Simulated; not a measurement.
The copper ion Cu3+, configuration [Ar] 3d8. Method: Dirac Kohn-Sham, PBE, spin-unpolarised, spherical densities, finite nucleus; open shells fill j = l - 1/2 first; Fermi nuclear charge, rms radius 3.8823 fm; computed with a radial shooting solver on a logarithmic mesh with Libxc functionals.

Spin-orbit splittings of the eigenvalues, e(l+1/2) - e(l-1/2), with zeta = 2 splitting/(2l+1) and mean radii in bohr:

shell  occ.  splitting (eV)  zeta (eV)  <r> j=l-1/2  <r> j=l+1/2
2p        6           20.49      13.66       0.2042       0.2075
3p        6           2.654      1.769       0.7298       0.7397
3d        8          0.3288     0.1315       0.8539       0.8584
4p        0          0.2547     0.1698        2.372        2.393

Run time: the run behind this took 0.1 s (wall time) on one thread of Intel Xeon Platinum 8375C. The host was shared with other jobs.
